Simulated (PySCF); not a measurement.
**EPR parameters of C5H4N3**

Species: C5H4N3 (doublet state).
Cartesian coordinates in Å at the GFN2-xTB level; atoms count from 1:
```xyz
12
C5H4N3 angstrom
C     -1.122   -1.318    0.085
N     -0.126   -0.441    0.002
C      1.216   -0.690   -0.134
C      1.840    0.529   -0.174
N      0.940    1.533   -0.067
C     -0.237    0.956    0.038
C     -1.470    1.599    0.169
N     -2.499    2.099    0.279
H     -2.128   -0.959    0.192
H     -0.904   -2.368    0.046
H      1.604   -1.685   -0.189
H      2.885    0.744   -0.273
```

The hyperfine couplings belong to this conformer and change with its torsions.

The species is `[CH2]n1ccnc1C#N` [radical].

Method used: UKS B3LYP, pcH-1 on C H N, non-relativistic, mean-field spin-orbit, GIAO in PySCF 2.14.0. The structure is a single GFN2-xTB conformer in the gas phase; no vibrational or solvent corrections. A GFN2-xTB geometry isn't a minimum of the functional, and hyperfine couplings can be far from their values at a DFT geometry. No stability test was run, so a lower SCF solution isn't excluded.

```
g1, g2, g3                      : 2.00216, 2.00251, 2.00297
g_iso                           : 2.00255
Form of g                       : rhombic: the two nearest values differ by 42 % of g3 − g1
⟨S²⟩                            : 0.7573 (exact 0.7500)
HOMO–LUMO gap, α and β orbitals : 4.59, 4.09 eV
```

Isotropic coupling and dipolar principal values T1 to T3, in MHz; ρ(0) is the spin density at the nucleus:

| atom | isotope | a_iso | T1 | T2 | T3 | Mulliken spin population | ρ(0) (bohr⁻³) |
| --- | --- | --- | --- | --- | --- | --- | --- |
| C1 | 13C | 71.9 | -70.1 | -68.0 | 138.0 | 0.85 | 0.0640 |
| N2 | 14N | -9.0 | -0.6 | -0.2 | 0.8 | -0.06 | -0.0279 |
| C3 | 13C | 5.2 | -6.4 | -4.9 | 11.4 | 0.06 | 0.0047 |
| C4 | 13C | -0.1 | -3.9 | -3.4 | 7.3 | 0.04 | -0.0001 |
| N5 | 14N | 2.9 | -4.5 | -4.5 | 9.0 | 0.09 | 0.0089 |
| C6 | 13C | 7.0 | -10.2 | -8.4 | 18.6 | 0.09 | 0.0063 |
| C7 | 13C | -8.0 | -2.3 | 0.0 | 2.3 | -0.02 | -0.0071 |
| N8 | 14N | 0.7 | -1.6 | -1.2 | 2.8 | 0.03 | 0.0023 |
| H9 | 1H | -56.7 | -32.2 | -0.5 | 32.7 | -0.04 | -0.0127 |
| H10 | 1H | -56.4 | -32.7 | -0.4 | 33.0 | -0.04 | -0.0126 |
| H11 | 1H | -5.2 | -2.9 | -2.3 | 5.2 | 0.00 | -0.0012 |
| H12 | 1H | -4.4 | -3.0 | -1.5 | 4.4 | 0.00 | -0.0010 |

The largest Mulliken spin populations are on C1 (+0.85), C6 (+0.09) and N5 (+0.09). No atom but C1 exceeds +0.15. The angles at C1 add up to 360.0°, so it is planar; its axial dipolar tensor and the negative couplings of its protons fit spin in a p orbital normal to that plane.

Axes: g1 is normal to the molecular plane and g2 points within 9° of the C1–N2 bond.

Under fast tumbling the dipolar parts average out, and these isotropic splittings remain: 1 × 1H (H9, I = 1/2, 2 lines) with 2.02 mT, 1 × 1H (H10, I = 1/2, 2 lines) with 2.01 mT, 1 × 14N (N2, I = 1, 3 lines) with 0.32 mT, 1 × 1H (H11, I = 1/2, 2 lines) with 0.19 mT, 1 × 1H (H12, I = 1/2, 2 lines) with 0.16 mT and 1 × 14N (N5, I = 1, 3 lines) with 0.10 mT.

H9 and H10 aren't averaged: C1 is flat or nearly so (angle sum 360°), and its turn about the short C1–N2 bond (1.33 Å) is taken as slow.

The 13C coupling of C1 (71.9 MHz) shows only in satellite lines or after enrichment, since that isotope makes up about 1.07 % of natural carbon.

The spin density at the nucleus, in bohr⁻³, is negative for N2 (-0.0279), H9 (-0.0127) and H10 (-0.0126), for instance. A restricted open-shell determinant has no negative spin density anywhere; here it arises because α and β orbitals differ (spin polarisation).

Run time: the PySCF run behind this (12 atoms in its input) needed 70 s (wall time) on one thread of Arm Neoverse N1, with a peak memory of 0.87 GiB. The host was shared with other jobs, which can slow a run.
